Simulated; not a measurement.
## Reading a saddle point

A first-order saddle point of CH5Cl2NSi, singlet, PBE0-D4/def2-TZVP, with one imaginary mode of 1516i cm⁻¹:

```xyz
10
angstrom
Si -0.3176 -1.4855 -0.4174
Cl 1.5535 -2.1528 0.2056
Cl -0.3817 -1.7804 -2.4701
H -1.4396 -0.4257 0.0395
N -0.3136 0.3494 -0.3628
C 0.1952 1.0284 0.8154
H -0.2704 0.8942 -1.2194
H 1.2809 1.1423 0.7743
H -0.0385 0.4216 1.6965
H -0.2683 2.0085 0.9384
```

Basis: def2-TZVPP and def2-QZVPP; cores frozen in the correlated methods. Extrapolation: Hartree–Fock as exp(−7.88 √X), correlation as X^−2.97.

(1) Which contacts change along the imaginary mode, and what lies on either side? (A judgement: the text doesn't fix the answer.)

(2) Which side is lower, and how far does the saddle lie above each? (An estimate is asked for; the value comes from the calculation.)

The T1 diagnostic stays at or below 0.013. The restricted Hartree–Fock reference is unstable towards an unrestricted one at one or more of these structures.

## Answers

(1) The calculation gives: The step is CH₅N ([CH3][NH2]) + SiCl₂ → CH₅Cl₂NSi ([CH3][NH][SiH]([Cl])[Cl]), with the molecules in contact on both sides. Shortening one way: Si1–H4, Si1–N5; lengthening the same way: H4–N5.
| pair | one side (Å) | saddle (Å) | other side (Å) |
| --- | --- | --- | --- |
| Si1–H4 | 2.51 | 1.61 | 1.47 |
| Si1–N5 | 2.02 | 1.84 | 1.69 |
| H4–N5 | 1.02 | 1.42 | 2.61 |

(2) The calculation gives: The side with Si1–H4, Si1–N5 short is lower by 100.8 kJ/mol; the saddle lies 292.2 kJ/mol above it and 191.3 kJ/mol above the other (CCSD(T) at an estimated basis limit (MP2 extrapolated from triple and quadruple zeta, plus CCSD(T) − MP2 in triple zeta); electronic energies).

Losses and insertions of silylenes and their heavier kin drive the gas-phase chemistry of silicon and germanium vapour deposition.

Labels in which every atom is bracketed show which atoms are joined, not bond orders.

For scale, one of the runs: CCSD(T)/def2-TZVPP, 258 basis functions, launched by `dft run in.yaml --threads 8 --pin off --events-out ev --progress --plain --max-ram 19148MiB`. Hardware: 8 CPU threads of an AMD EPYC 9R45, shared host. Wall time 25 s; peak host memory 5.6 GiB.
